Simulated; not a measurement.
Reactions of `C=CC[Te][Hf]([Cl])([Cl])[Cl]`.

Gas-phase electronic energies from the program, PBE0-D4/def2-TZVP geometries. CCSD(T)/CBS adds triple-zeta CCSD(T) − MP2 to the extrapolated MP2 energy (def2 sets, frozen cores). This one scheme is used for every species. def2 core potentials past Kr. For Hf, I, Te outer-core shells are correlated without core-valence functions, which leaves a few kJ/mol of doubt a bond. One conformer a species, not always the lowest.

Order these by ΔE at CCSD(T)/CBS, lowest first. (An estimate is asked.)
A. `C=CC[Te][Hf]([Cl])([Cl])[Cl]` + HCl → `[Cl][Hf]([Cl])([Cl])[Cl]` + `C=CC[TeH]`
B. `C=CC[Te][Hf]([Cl])([Cl])[Cl]` + HI → `[Cl][Hf]([Cl])([Cl])[I]` + `C=CC[TeH]`
C. `C=CC[Te][Hf]([Cl])([Cl])[Cl]` + H₂S → `[SH][Hf]([Cl])([Cl])[Cl]` + `C=CC[TeH]`
D. `C=CC[Te][Hf]([Cl])([Cl])[Cl]` + `O[SiH3]` → `[SiH3][O][Hf]([Cl])([Cl])[Cl]` + `C=CC[TeH]`
E. `C=CC[Te][Hf]([Cl])([Cl])[Cl]` + CH₄ → `C=CC[TeH]` + `[CH3][Hf]([Cl])([Cl])[Cl]`

D (-39.6 kJ/mol), A (-29.8 kJ/mol), B (-21.6 kJ/mol), C (+37.0 kJ/mol), E (+168.9 kJ/mol).

Largest T1 diagnostic: 0.014, for `[SH][Hf]([Cl])([Cl])[Cl]`.

Wall-clock times of runs on species here: PBE0-D4/def2-TZVP vibrational analysis (12 runs), 1.5 s to 4.4 min each. They ran on 2 to 4 threads of various AMD EPYC, Arm Neoverse and Intel Xeon processors (where recorded), plus one NVIDIA H100 GPU for 2 of the runs. Some shared hosts and GPUs; development build.
